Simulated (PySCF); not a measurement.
Ga2(mu-Cl)2(H)4 (Cl2Ga2H4), SMILES [Cl][GaH2].[Cl][GaH2] (of the two monomers; the molecule is their bridged dimer), neutral, multiplicity 1.

The structure is a stationary point at B3LYP-D3(BJ)/def2-SVP. The isomer is the one that the SMILES or the coordinates give; other isomers of the formula were not compared.

Computed with IEF-PCM-M06-2X/def2-SVP (PySCF 2.14.0).

The values are the electrostatic part of the solvation free energy, E(continuum) − E(gas) at the gas-phase geometry, in a cavity of scaled van der Waals radii (PySCF's table); cavitation and dispersion terms are not included. A continuum can't describe solvent molecules that bind to the metal. In vacuum the orbital gap is 9.40 eV. The dipole moment in vacuum is 0.01 D.

Computed values in water (ε = 78.36), diethylether (ε = 4.24), tetrahydrofuran (ε = 7.43):
```tsv
solvent	ε	ΔG(elec) (kcal/mol)	dipole (D)	gap (eV)
water	78.36	-3.1	0.01	9.55
diethylether	4.24	-2.1	0.01	9.49
tetrahydrofuran	7.43	-2.5	0.01	9.52
```
